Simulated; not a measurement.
PBE against PBE0 for Ge3H5, multiplicity 2. Each level is taken at its own relaxed geometries (where no basis is named, def2-TZVP; DFT functionals carry a dispersion term only where D3 is named).

The structure compared is the lowest at PBE0 among those that both levels reach and that pass the checks made (modes over 15 cm⁻¹, clear bonding, no singlet with degenerate open orbitals and, where defined, T1 under 0.022 for singlets or 0.03 for open shells and <S²> within 0.1 of the pure value). Its geometry at PBE0:

```xyz
8

Ge     1.5628    -0.4063    -0.9125
Ge     0.0352     1.3050    -0.0851
Ge    -0.5800    -1.1720    -0.0358
H      2.3187    -0.5667     0.4610
H      0.2310     2.1105     1.2107
H     -0.9790     2.0151    -0.9984
H     -1.8170    -1.3591    -0.9312
H     -0.7717    -1.9264     1.2911
```
Charge 0, spin multiplicity 2.

```
quantity                                                            PBE   PBE0  PBE − PBE0
----------------------------------------------------------------  -----  -----  ----------
[GeH2]=[Ge][GeH3] (C1) above [GeH]1[GeH2][GeH2]1 (Cs) (kcal/mol)    4.1    4.3        -0.2
shortest Ge–Ge bond (Å)                                           2.463  2.439      +0.025
longest Ge–Ge bond (Å)                                            2.592  2.553      +0.039
mean Ge–H bond (Å)                                                1.560  1.546      +0.014
highest mode (cm⁻¹)                                                2073   2153         -80
harmonic zero-point energy (kcal/mol)                             22.27  23.26       -0.99
```

Energy differences are electronic, without zero-point terms. The ab initio and DFT runs are unrestricted. Only some starts were tried; other isomers or loose complexes may lie lower. Modes are matched by rank, not by symmetry. 

PBE0 is itself an approximate functional, so these are differences between two approximations. Differences are taken before rounding.
Like structures have the same bonds, angles within 12° and torsions within 30°; open shells and d-metal species must also agree within 0.045 Å and 12 % in the top mode, and such a diatomic may not be both longer by over 0.015 Å and stiffer by over 3 % at one level, to screen out the grossest mismatches of electronic state.
Bonds are judged by distance (1.2 times the sum of covalent radii, 1.32 for bridging hydrogen, 1.5 where pieces are held stiffly; atoms across a flat four-ring of two O, N, S or halogen bridges, and doubly bridged s-block atoms, are not joined).
